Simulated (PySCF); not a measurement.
Static polarisabilities and like-pair C6 coefficients by linear response at B3LYP/def2-SVPD (PySCF, frozen core in the response, non-relativistic, gas phase), PBE0-D3(BJ)/def2-SVP geometries, one conformer each; atomic units unless stated. Spin–orbit coupling is left out although an atom past zinc is present.

```tsv
label	species	α	C6
P	`C(OC=O)OC=O`	51.6	1262
Q	`O=COCC(=O)O`	51.0	1241
R	`c1cc(Br)ccc1C=C`	125.4	5066
S	`Br[C@]12[C@H]3[C@@H]4C5[C@H]3[C@H]1[C@@H]5[C@@H]42`	99.1	4035
T	`C[C@@H](C#N)S/C=C/F`	85.6	2932
U	`CS[SiH]1CCOCC1`	109.9	4764
```

Problem. Estimate the unlike-pair coefficients by the rule C6(AB) = 2·C6(AA)·C6(BB) / [C6(AA)·αB/αA + C6(BB)·αA/αB], and compare with the geometric mean, for PQ, PT, PU, QS, QT, QU, RS and SU.

Solution. 
| pair | combination rule | geometric mean | ratio |
| --- | --- | --- | --- |
| PQ | 1251 | 1251 | 1.000 |
| PT | 1916 | 1923 | 0.996 |
| PU | 2441 | 2452 | 0.996 |
| QS | 2231 | 2238 | 0.997 |
| QT | 1900 | 1907 | 0.996 |
| QU | 2420 | 2431 | 0.995 |
| RS | 4488 | 4521 | 0.993 |
| SU | 4383 | 4384 | 1.000 |

The rule is exact for one-pole polarisabilities and never exceeds the geometric mean; the two meet where both partners have the same effective excitation energy. These unlike-pair values are estimates, not computed integrals.

Time and hardware: 6 timed runs behind this (TDDFT B3LYP/def2-SVPD; inputs of 11 to 20 atoms) needed 22 s to 7.1 min of wall time each (median 65 s), on one thread of various Arm Neoverse and Intel Xeon processors (where recorded). Some hosts were shared with other jobs.
